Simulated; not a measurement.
Results of a calculation; reference values are marked as such.
No2+, 100 electrons, occupied as [Xe] 4f14 5d10 5f14 6s1 6p6 6d1 (not the ground configuration). Level of theory: Dirac Kohn-Sham, LDA (Slater exchange, VWN5 correlation), spin-unpolarised, spherical densities, finite nucleus; open shells fill j = l - 1/2 first; Fermi nuclear charge, rms radius 5.9 fm (estimated from 0.836 A^(1/3) + 0.57 fm) (a radial shooting solver on a logarithmic mesh with Libxc functionals).

Spin-orbit splittings of the eigenvalues, e(l+1/2) - e(l-1/2), with zeta = 2 splitting/(2l+1) and mean radii in bohr:

| shell | occ. | splitting (eV) | zeta (eV) | <r> j=l-1/2 | <r> j=l+1/2 |
|---|---|---|---|---|---|
| 2p | 6 | 6479 | 4320 | 0.03806 | 0.04975 |
| 3p | 6 | 1533 | 1022 | 0.1169 | 0.1378 |
| 3d | 10 | 290.0 | 116.0 | 0.1180 | 0.1240 |
| 4p | 6 | 419.9 | 280.0 | 0.2666 | 0.3062 |
| 4d | 10 | 73.67 | 29.47 | 0.2993 | 0.3105 |
| 4f | 14 | 20.71 | 5.918 | 0.2922 | 0.2975 |
| 5p | 6 | 111.3 | 74.18 | 0.5607 | 0.6438 |
| 5d | 10 | 16.32 | 6.526 | 0.7004 | 0.7286 |
| 5f | 14 | 2.413 | 0.6893 | 1.010 | 1.046 |
| 6p | 6 | 17.33 | 11.56 | 1.330 | 1.605 |
| 6d | 1 | 0.9930 | 0.3972 | 2.396 | 2.533 |
| 6f | 0 | ? | ? | 6.621 | 6.675 |
| 7p | 0 | 2.105 | 1.403 | 3.607 | 4.192 |
| 7d | 0 | 0.1842 | 0.07369 | 6.333 | 6.546 |

Estimate the 6f splitting.

Answer. 0.02038 eV (zeta = 0.005823 eV).

Run time: the run behind this needed 0.26 s on one thread (processor not recorded).
